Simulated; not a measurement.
Values are calculated unless marked as measured or tabulated.
Task: Spin polarisation of the 4f12 shell in the erbium ion Er+. Start: [Xe] 4f(up 6, down 6) 6s(up 0.5, down 0.5); electrons of 4f are moved from spin down to spin up, other shells keep equal spins. Level of theory: non-relativistic Kohn-Sham, TPSS, spin-polarised, spherical densities, point nucleus; meta-GGA in the generalised Kohn-Sham scheme (a radial shooting solver on a logarithmic mesh with Libxc functionals). Estimate the energy gained and the exchange splitting at a moment of 2 Bohr magnetons.

Result: At moment 2 the spin-polarisation energy is -0.834 eV and the 4f exchange splitting 1.669 eV, that is 0.834 eV per Bohr magneton; E = -I m^2/4 would give I = 0.834 eV.

Timing: of two timed runs behind this, the shorter needed 0.3 s of wall time and the longer 0.31 s, on one thread (processor not recorded).
